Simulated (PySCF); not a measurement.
ZnAt: frontier orbitals

BLYP at R = 2.624 Å; Zn def2-SVP, At def2-SVP with ECP60; scalar-relativistic core potentials (PySCF 2.14). State: ²Σ⁺ (doublet), unpaired electrons σ ↑. Only the outer orbitals are listed, counted within each symmetry, core potentials removing the inner ones.

| spin | orbital | occ. | ε (eV) | on Zn (%) | main shells (%) |
| --- | --- | --- | --- | --- | --- |
| α | 11σ | 1 | -7.92 | 53 | 49 Zn s, 47 At p |
| α | 6π | 1 | -5.71 | 3 | 97 At p |
| α | 6π | 1 | -5.71 | 3 | 97 At p |
| α | 12σ | 1 | -4.94 | 65 | 50 Zn s, 35 At p, 15 Zn p |
| α | 7π | 0 | -0.19 | 94 | 94 Zn p |
| α | 7π | 0 | -0.19 | 94 | 94 Zn p |
| α | 13σ | 0 | 1.18 | 88 | 71 Zn s, 17 Zn p |
| β | 11σ | 1 | -7.63 | 51 | 48 At p, 46 Zn s |
| β | 6π | 1 | -5.61 | 3 | 97 At p |
| β | 6π | 1 | -5.61 | 3 | 97 At p |
| β | 12σ | 0 | -4.26 | 66 | 55 Zn s, 34 At p, 10 Zn p |
| β | 7π | 0 | 0.25 | 94 | 94 Zn p |
| β | 7π | 0 | 0.25 | 94 | 94 Zn p |

Question: Which are the highest filled and the lowest empty level, where do they sit, and how wide is the gap?

Answer: Highest filled α 12σ at -4.94 eV (in %: 50 Zn s, 35 At p, 15 Zn p); lowest empty β 12σ at -4.26 eV (in %: 55 Zn s, 34 At p, 10 Zn p); the gap at BLYP is 0.68 eV.

| Quantity | Value |
| --- | --- |
| bond order (Mayer) | 0.96 |
| ⟨S²⟩ | 0.751 |
| charge on Zn (Mulliken, basis-dependent) | 0.24 |
| charge on Zn (Löwdin, basis-dependent) | 0.25 |
| dipole moment (positive dipole means Zn(−)At(+)) | -2.37 D |

Spin–orbit coupling is left out, which matters for elements this heavy, above all for dissociation energies. The state was picked by a PBE0 search and need not be the measured ground state.
